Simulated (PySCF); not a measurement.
H3BS2 (SMILES SBS), singlet, at a GFN2-xTB geometry; HF/def2-SVP, SS(V)PE(dimethylsulfoxide) run with PySCF.

The PySCF input:
```python
from pyscf import gto, scf, solvent

mol = gto.Mole()
mol.atom = '''
    B    -0.525490   -0.325784    0.295875
    H    -1.419741   -0.880187    0.799379
    S     1.141308   -0.596122    0.868540
    H     0.859654   -1.465312    1.832227
    S    -0.808981    0.802153   -1.055656
    H    -2.129700    0.677930   -1.117133
'''
mol.basis = 'def2-svp'
mol.charge = 0
mol.spin = 0
mol.verbose = 3
mol.build()

mf = scf.RHF(mol)
mf = mf.PCM()
mf.with_solvent.method = 'SS(V)PE'
mf.with_solvent.eps = 46.826
mf.kernel()
mf.analyze()
```

Output, abridged (by default `analyze()` takes the charges under its "Mulliken" heading in meta-Löwdin orthogonalised orbitals, so they differ from plain Mulliken charges):

```
WARN: PCM is an experimental feature. It is still in testing.
Features and APIs may be changed in the future.

converged SCF energy = -821.282925274343
**** MO energy ****
MO #1   energy= -91.9201891019681  occ= 2
MO #2   energy= -91.9201734743084  occ= 2
MO #3   energy= -8.95753859221807  occ= 2
MO #4   energy= -8.95752493063156  occ= 2
MO #5   energy= -7.64993601541679  occ= 2
MO #6   energy= -6.64549051317945  occ= 2
MO #7   energy= -6.64547374632708  occ= 2
MO #8   energy= -6.6442320140084   occ= 2
MO #9   energy= -6.6442162671417   occ= 2
MO #10  energy= -6.6430430747993   occ= 2
MO #11  energy= -6.64302959460214  occ= 2
MO #12  energy= -1.00963619218384  occ= 2
MO #13  energy= -0.963990319969837 occ= 2
MO #14  energy= -0.662376100072084 occ= 2
MO #15  energy= -0.602672845857835 occ= 2
MO #16  energy= -0.529304484747837 occ= 2
MO #17  energy= -0.477474746833182 occ= 2
MO #18  energy= -0.438842251834151 occ= 2
MO #19  energy= -0.43263539838075  occ= 2
MO #20  energy= -0.368497825883543 occ= 2
MO #21  energy= 0.112296901805129  occ= 0
MO #22  energy= 0.155182093188837  occ= 0
MO #23  energy= 0.207167688062647  occ= 0
MO #24  energy= 0.258577421233822  occ= 0
MO #25  energy= 0.274310759611646  occ= 0
MO #26  energy= 0.321814588789177  occ= 0
MO #27  energy= 0.358328789280969  occ= 0
MO #28  energy= 0.398757747577383  occ= 0
 ** Mulliken atomic charges  **
charge of    0B =     -0.05867
charge of    1H =      0.00022
charge of    2S =     -0.06793
charge of    3H =      0.09714
charge of    4S =     -0.06791
charge of    5H =      0.09716
Dipole moment(X, Y, Z, Debye): -2.00897, -1.24514,  1.13077
```
